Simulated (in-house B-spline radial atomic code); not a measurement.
Binding energies in Hg⁺

NIST's tabulated ground configuration is [Xe] 4f14 5d10 6s1; each binding energy is the energy of the ion with one electron taken from that subshell, relaxed, less that of the parent. Computed with a B-spline radial code for spherical atoms: Dirac-Hartree-Fock, average of configuration, Fermi nucleus of rms radius 5.4648 fm. Energies include first-order Breit, QED and recoil terms.

```json
{"subshell": "2p1/2", "X-ray name": "L2", "binding energy (eV)": "14225.8", "-ε (eV)": "14345.3", "relaxation (eV)": "62.1"}
{"subshell": "2p3/2", "X-ray name": "L3", "binding energy (eV)": "12300.2", "-ε (eV)": "12394.3", "relaxation (eV)": "58.2"}
{"subshell": "3p1/2", "X-ray name": "M2", "binding energy (eV)": "3301", "-ε (eV)": "3346.0", "relaxation (eV)": "33.8"}
{"subshell": "3p3/2", "X-ray name": "M3", "binding energy (eV)": "2869.8", "-ε (eV)": "2908.1", "relaxation (eV)": "31.7"}
{"subshell": "3d5/2", "X-ray name": "M5", "binding energy (eV)": "2312.7", "-ε (eV)": "2349.5", "relaxation (eV)": "34.0"}
{"subshell": "4p1/2", "X-ray name": "N2", "binding energy (eV)": "703", "-ε (eV)": "719.7", "relaxation (eV)": "14.3"}
{"subshell": "4p3/2", "X-ray name": "N3", "binding energy (eV)": "598.3", "-ε (eV)": "612.6", "relaxation (eV)": "13.1"}
{"subshell": "4d3/2", "X-ray name": "N4", "binding energy (eV)": "398", "-ε (eV)": "411.5", "relaxation (eV)": "12.9"}
{"subshell": "4d5/2", "X-ray name": "N5", "binding energy (eV)": "378.5", "-ε (eV)": "391.2", "relaxation (eV)": "12.5"}
{"subshell": "4f5/2", "X-ray name": "N6", "binding energy (eV)": "118.5", "-ε (eV)": "130.5", "relaxation (eV)": "12.2"}
{"subshell": "4f7/2", "X-ray name": "N7", "binding energy (eV)": "114.5", "-ε (eV)": "126.2", "relaxation (eV)": "12.0"}
{"subshell": "5p1/2", "X-ray name": "O2", "binding energy (eV)": "101", "-ε (eV)": "105.2", "relaxation (eV)": "3.8"}
{"subshell": "5p3/2", "X-ray name": "O3", "binding energy (eV)": "82.97", "-ε (eV)": "86.28", "relaxation (eV)": "3.18"}
{"subshell": "5d3/2", "X-ray name": "O4", "binding energy (eV)": "24.53", "-ε (eV)": "26.55", "relaxation (eV)": "2.02"}
{"subshell": "5d5/2", "X-ray name": "O5", "binding energy (eV)": "22.7", "-ε (eV)": "24.48", "relaxation (eV)": "1.82"}
{"subshell": "6s", "X-ray name": "P1", "binding energy (eV)": "17.09", "-ε (eV)": "17.38", "relaxation (eV)": "0.24"}
```

Relaxation = -ε minus the binding energy without Breit, QED and recoil terms.

Emission lines follow as differences of binding energies, with λ = 12398.42 eV·Å / E:

| line | holes | energy (eV) | wavelength (Å) |
| --- | --- | --- | --- |
| L3-M5 | 2p3/2 → 3d5/2 | 9987.5 | 1.2414 |
| L2-N4 | 2p1/2 → 4d3/2 | 13827.8 | 0.89663 |
| M5-N7 | 3d5/2 → 4f7/2 | 2198.2 | 5.6403 |

(1) What does it cost to remove both a 3p3/2 and a 4d5/2 electron?

(2) What does it cost to remove both a 2p3/2 and a 3p1/2 electron?

(3) What does it cost to remove both a 4d3/2 and a 6s electron?

## Answers

(1) 3282.2 eV, which is 33.84 eV more than the two single binding energies together.

(2) 15707 eV, which is 105.6 eV more than the two single binding energies together.

(3) 425.8 eV, which is 10.67 eV more than the two single binding energies together.

Timing: 36 timed runs behind this took 2 to 3.5 s of wall time each (median 2.6 s), on one thread (processor not recorded).
